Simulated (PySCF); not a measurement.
## Radial density of Hs⁷⁶⁺ (hassium, charge +76)

M06-2X, [Ar] 3d10 4s2 4p2, high-spin 3P determinant. Calculation: PySCF 2.14, in an uncontracted even-tempered set (17 s from 15 bohr⁻², ratio 2.5; 11 p from 19 bohr⁻², ratio 2.5; 7 d from 34 bohr⁻², ratio 2.5; 4 f from 87 bohr⁻², ratio 2.7; 4 g from 130 bohr⁻², ratio 2.7); the non-relativistic Hamiltonian (point nucleus).

```tsv
r (bohr)	4πr²ρ (e/bohr)	4πr²(ρα − ρβ)
0.000217	0.5162	0.0000
0.000365	1.414	0.0000
0.000613	3.793	0.0000
0.00103	9.803	0.0000
0.00174	23.83	0.0004
0.00292	52.23	0.0051
0.00491	96.46	0.0374
0.00826	135.6	0.2130
0.0139	135.5	0.8908
0.0234	141.6	2.1797
0.0393	197.7	1.4083
0.0661	163.0	0.7167
0.111	177.3	4.0142
0.187	56.98	3.2364
0.315	18.16	8.5173
0.529	0.2314	0.0788
```

A non-relativistic calculation at this Z misses sizeable relativistic shifts. Spin-orbit coupling is strong in this species (close to jj coupling), so the high-spin LS determinant is a model state, not a physical level.
